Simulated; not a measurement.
Q: Og, 118 electrons, occupied as [Rn] 5f14 6d10 7s2 7p5.5 7d0.5 (fractional occupations, a model configuration). All-electron calculation, Dirac Kohn-Sham, BLYP, spin-unpolarised, spherical densities, point nucleus; open shells are shared between the two j in proportion to 2j + 1. Program: a radial shooting solver on a logarithmic mesh with Libxc functionals. Some entries of the table are withheld. Estimate them.

orbital     occ.  eigenvalue (Ry)  <r> (bohr)
1s1/2          2        -16528.64    0.008649
2s1/2          2              (1)     0.03558
2p1/2          2        -3348.798     0.02722
2p3/2          4        -2248.960     0.04196
3s1/2          2        -937.8673     0.09574
3p1/2          2        -890.9723     0.08837
3p3/2          4        -621.9812      0.1147
3d3/2          4        -560.8150     0.09743
3d5/2          6        -518.9933      0.1042
4s1/2          2        -276.1315      0.2060
4p1/2          2        -254.1927      0.2019
4p3/2          4        -176.1456      0.2493
4d3/2          4        -146.0126      0.2401
4d5/2          6        -134.4299      0.2519
4f5/2          6        -95.06492      0.2307
4f7/2          8        -91.59885      0.2362
5s1/2          2        -76.52803      0.4044
5p1/2          2        -66.73792      0.4102
5p3/2          4        -43.49013      0.5001
5d3/2          4        -30.43829      0.5224
5d5/2          6        -27.34669      0.5471
6s1/2          2        -16.55251      0.7990
6p1/2          2        -12.81512      0.8430
5f5/2          6        -11.68107      0.6066
5f7/2          8        -10.96284      0.6208
6p3/2          4         -7.25757       1.056
6d3/2          4         -3.04328       1.263
6d5/2          6         -2.53287       1.344
7s1/2          2              (2)       1.781
7p1/2    1.83333         -1.24776       2.066
7p3/2    3.66667         -0.53985       2.894
7d3/2        0.2         -0.02571       10.33
7d5/2        0.3         -0.02227       11.83

A: 
(1) 2s1/2 eigenvalue (Ry): -3458.421
(2) 7s1/2 eigenvalue (Ry): -2.21484

Timing: the run behind this took 0.36 s of wall time on one thread (processor not recorded).
